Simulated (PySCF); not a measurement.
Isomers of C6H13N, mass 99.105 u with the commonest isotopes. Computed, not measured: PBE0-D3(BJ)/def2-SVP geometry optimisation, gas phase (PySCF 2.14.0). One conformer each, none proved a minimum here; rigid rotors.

Task: Order these by radius of gyration √(Σ m r²/M), largest first.
A. `[CH3:1][CH2:2][C@H:3]([CH3:4])[N:5]1[CH2:6][CH2:7]1` with C1–C2–C3–C4 -63°, C2–C3–N5–C6 -83°
B. `[CH2:1]1[CH2:2][CH2:3][CH2:4][NH:5][CH2:6][CH2:7]1` with C7–C1–C2–C3 84°, C1–C2–C3–C4 -67°, C2–C3–C4–N5 54°, C3–C4–N5–C6 -78° (hexamethyleneimine)
C. `[CH3:1][NH:2][CH:3]1[CH2:4][CH2:5][CH2:6][CH2:7]1` with C1–N2–C3–C4 -70°, N2–C3–C4–C5 -161°, C3–C4–C5–C6 23°, C4–C5–C6–C7 2°, C5–C6–C7–C3 -27°
D. `[CH3:1][C:2]1([CH3:3])[CH2:4][CH2:5][CH2:6][NH:7]1` with C1–C2–C4–C5 -106°, C2–C4–C5–C6 -33°, C4–C5–C6–N7 42°, C5–C6–N7–C2 -37°
E. `[CH2:1]=[N:2][C@H:3]([CH3:4])[CH2:5][CH2:6][CH3:7]` with C1–N2–C3–C4 -115°, N2–C3–C5–C6 -62°, C3–C5–C6–C7 -179°

Result: E (2.108 Å), A (1.970 Å), C (1.925 Å), B (1.753 Å), D (1.727 Å).

Task: Order these by rotational constant C, smallest first.
A. `[CH2:1]1[CH2:2][CH2:3][CH2:4][NH:5][CH2:6][CH2:7]1` with C7–C1–C2–C3 84°, C1–C2–C3–C4 -67°, C2–C3–C4–N5 54°, C3–C4–N5–C6 -78°
B. `[CH3:1][NH:2][CH:3]1[CH2:4][CH2:5][CH2:6][CH2:7]1` with C1–N2–C3–C4 -70°, N2–C3–C4–C5 -161°, C3–C4–C5–C6 23°, C4–C5–C6–C7 2°, C5–C6–C7–C3 -27°
C. `[CH3:1][C:2]1([CH3:3])[CH2:4][CH2:5][CH2:6][NH:7]1` with C1–C2–C4–C5 -106°, C2–C4–C5–C6 -33°, C4–C5–C6–N7 42°, C5–C6–N7–C2 -37° (2,2-dimethylpyrrolidine)
D. `[CH2:1]=[N:2][C@H:3]([CH3:4])[CH2:5][CH2:6][CH3:7]` with C1–N2–C3–C4 -115°, N2–C3–C5–C6 -62°, C3–C5–C6–C7 -179°
E. `[CH3:1][CH2:2][C@H:3]([CH3:4])[N:5]1[CH2:6][CH2:7]1` with C1–C2–C3–C4 -63°, C2–C3–N5–C6 -83°

Result: D (1190 MHz), E (1376 MHz), B (1430 MHz), A (1778 MHz), C (2119 MHz).

Task: Order these by rotational constant A, largest first.
A. `[CH2:1]=[N:2][C@H:3]([CH3:4])[CH2:5][CH2:6][CH3:7]` with C1–N2–C3–C4 -115°, N2–C3–C5–C6 -62°, C3–C5–C6–C7 -179°
B. `[CH2:1]1[CH2:2][CH2:3][CH2:4][NH:5][CH2:6][CH2:7]1` with C7–C1–C2–C3 84°, C1–C2–C3–C4 -67°, C2–C3–C4–N5 54°, C3–C4–N5–C6 -78°
C. `[CH3:1][NH:2][CH:3]1[CH2:4][CH2:5][CH2:6][CH2:7]1` with C1–N2–C3–C4 -70°, N2–C3–C4–C5 -161°, C3–C4–C5–C6 23°, C4–C5–C6–C7 2°, C5–C6–C7–C3 -27°
D. `[CH3:1][CH2:2][C@H:3]([CH3:4])[N:5]1[CH2:6][CH2:7]1` with C1–C2–C3–C4 -63°, C2–C3–N5–C6 -83°

Result: C (5645 MHz), D (4785 MHz), A (3926 MHz), B (3246 MHz).

```json
{"SMILES": "C=N[C@H](C)CCC", "point group": "C1", "Ia (u·Å²)": "128.73", "Ib (u·Å²)": "327.08", "Ic (u·Å²)": "424.55", "κ": "-0.74", "μa (D)": "0.09", "μb (D)": "0.11", "μc (D)": "1.24"}
{"SMILES": "CC1(C)CCCN1", "point group": "C1", "Ia (u·Å²)": "127.99", "Ib (u·Å²)": "224.59", "Ic (u·Å²)": "238.44", "κ": "-0.86", "μa (D)": "0.02", "μb (D)": "0.37", "μc (D)": "0.82"}
{"SMILES": "CNC1CCCC1", "point group": "C1", "Ia (u·Å²)": "89.53", "Ib (u·Å²)": "291.80", "Ic (u·Å²)": "353.31", "κ": "-0.86", "μa (D)": "0.17", "μb (D)": "0.32", "μc (D)": "0.76"}
{"SMILES": "CC[C@H](C)N1CC1", "point group": "C1", "Ia (u·Å²)": "105.61", "Ib (u·Å²)": "296.51", "Ic (u·Å²)": "367.38", "κ": "-0.81", "μa (D)": "0.03", "μb (D)": "0.15", "μc (D)": "1.04"}
{"SMILES": "C1CCCNCC1", "point group": "C1", "Ia (u·Å²)": "155.71", "Ib (u·Å²)": "169.11", "Ic (u·Å²)": "284.19", "κ": "0.65", "μa (D)": "0.25", "μb (D)": "0.69", "μc (D)": "0.49"}
```

Cost: 5 timed runs behind this (PBE0-D3(BJ)/def2-SVP geometry optimisation; inputs of 20 atoms) took 38 s to 2 min of wall time each (median 73 s), on one thread (processor not recorded).
